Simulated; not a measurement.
Exchange energies: the exact (Fock) value of the Kohn-Sham orbitals and density-functional approximations, in hartree. Species: Rh4+ [Kr] 4d5; Po4+ [Hg]; He [He]. Method: non-relativistic Kohn-Sham, exchange-only B88, spin-polarised, spherical densities, point nucleus; computed with a radial shooting solver on a logarithmic mesh with Libxc functionals. Every spin shell is full or empty, so the densities are truly spherical. Functionals are evaluated on that one density, not self-consistently.

exact: Rh4+ -132.591; Po4+ -372.014; He -1.01216
LDA: Rh4+ -125.76; Po4+ -358.08; He -0.87455
B88: Rh4+ -132.58; Po4+ -372.18; He -1.0160
PBEsol: Rh4+ -129.40; Po4+ -365.38; He -0.95862
RPBE: Rh4+ -132.25; Po4+ -371.11; He -1.0224
PW91: Rh4+ -132.52; Po4+ -372.10; He -1.0078
OPTX: Rh4+ -134.03; Po4+ -379.22; He -1.0163
WC: Rh4+ -131.33; Po4+ -369.67; He -0.98300
AM05: Rh4+ -126.28; Po4+ -358.80; He -0.90757
B86b: Rh4+ -132.54; Po4+ -371.93; He -1.0145
APBE: Rh4+ -132.97; Po4+ -372.82; He -1.0213
TPSS: Rh4+ -132.23; Po4+ -370.32; He -1.0193
r2SCAN: Rh4+ -132.46; Po4+ -371.27; He -1.0194
Tao-Mo: Rh4+ -131.52; Po4+ -368.85; He -1.0219
TASK: Rh4+ -129.55; Po4+ -365.35; He -1.0194
MVS: Rh4+ -132.65; Po4+ -372.24; He -1.0201

Cost: 3 timed runs behind this took 0.17 to 0.57 s of wall time each, on one thread (processor not recorded).
